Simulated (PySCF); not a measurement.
**A survey of 29Si NMR shifts**

[PySCF 2.14.0 with density-fitted response routines: shielding tensors at PBE0/pcSseg-1 (GIAO); GFN2-xTB geometry; non-relativistic; averaged over atoms made equivalent by symmetry, fast rotation or ring inversion; no solvent model; one conformer]

Shieldings were converted by a linear fit to measured shifts: 29Si: δ = 279.94 − 0.822σ (rms 8.9 ppm, 72 shifts, 25.8 ppm with the 6 outliers that the fit left out vs TMS, solution or neat liquid). A few per cent of atoms miss by over 2 rms, more outside the fitted compound classes.

Task: Give the 29Si shifts of `C=C[Si@H](Cl)/C(F)=C/[SiH3]`, `CC[Si@@H](Cl)C#C[SiH2]F`, `FCC[SiH2]C#C[SiH2]Cl`, `CO[Si@@H](C=O)[C@@H](C)F`, `C#C[SiH2][C@@H](F)[SiH2]CCl`, `F[C@@H](Cl)[C@@H]1C=C[SiH2][SiH2]1`, `N#CC(F)(F)[SiH2][SiH2]N`.

Result: 
```
                                                    compound                                              environment  δ (ppm)
 [CH2:1]=[CH:2][Si@H:3]([Cl:4])/[C:5]([F:6])=[CH:7]/[SiH3:8]                        Si3: silicon bonded to 2 C, Cl, H    -23.1
 [CH2:1]=[CH:2][Si@H:3]([Cl:4])/[C:5]([F:6])=[CH:7]/[SiH3:8]                            Si8: silicon bonded to C, 3 H    -81.9
     [CH3:1][CH2:2][Si@@H:3]([Cl:4])[C:5]#[C:6][SiH2:7][F:8]                        Si3: silicon bonded to 2 C, Cl, H    -23.4
     [CH3:1][CH2:2][Si@@H:3]([Cl:4])[C:5]#[C:6][SiH2:7][F:8]                         Si7: silicon bonded to C, F, 2 H    -31.4
        [F:1][CH2:2][CH2:3][SiH2:4][C:5]#[C:6][SiH2:7][Cl:8]                        Si7: silicon bonded to C, Cl, 2 H    -46.1
        [F:1][CH2:2][CH2:3][SiH2:4][C:5]#[C:6][SiH2:7][Cl:8]                          Si4: silicon bonded to 2 C, 2 H    -64.1
                                    CO[Si@@H](C=O)[C@@H](C)F                              silicon bonded to 2 C, O, H    -46.8
    [CH:1]#[C:2][SiH2:3][C@@H:4]([F:5])[SiH2:6][CH2:7][Cl:8]                          Si6: silicon bonded to 2 C, 2 H    -41.2
    [CH:1]#[C:2][SiH2:3][C@@H:4]([F:5])[SiH2:6][CH2:7][Cl:8]                          Si3: silicon bonded to 2 C, 2 H    -65.4
[F:1][C@@H:2]([Cl:3])[C@@H:4]1[CH:5]=[CH:6][SiH2:7][SiH2:8]1  Si7: silicon bonded to C, Si, 2 H, in a 5-membered ring    -65.1
[F:1][C@@H:2]([Cl:3])[C@@H:4]1[CH:5]=[CH:6][SiH2:7][SiH2:8]1  Si8: silicon bonded to C, Si, 2 H, in a 5-membered ring    -65.6
       [N:1]#[C:2][C:3]([F:4])([F:5])[SiH2:6][SiH2:7][NH2:8]                        Si7: silicon bonded to N, Si, 2 H    -49.8
       [N:1]#[C:2][C:3]([F:4])([F:5])[SiH2:6][SiH2:7][NH2:8]                        Si6: silicon bonded to C, Si, 2 H    -52.2
```

Task: Order these by 29Si shift, lowest first.
A. CNC(=O)[Si@@H](N)C#N
B. F[C@@H]1CC[C@H](O[SiH3])O1
C. CCO[C@@H]1[SiH2][C@@]1(F)C(F)F
D. ClC(Cl)[C@H]1OC[SiH2]1

Result: C (-117.0 ppm, silicon bonded to 2 C, 2 H, in a 3-membered ring), A (-66.3 ppm, silicon bonded to 2 C, N, H), B (-39.9 ppm, silicon bonded to O, 3 H), D (-25.4 ppm, silicon bonded to 2 C, 2 H, in a 4-membered ring).

Run times: 11 timed runs behind this (PBE0/pcSseg-1 NMR shielding; inputs of 13 to 19 atoms) took 33 to 84 s of wall time each (median 50 s), on one thread of various Arm Neoverse processors. The hosts were shared, so the times are rough.
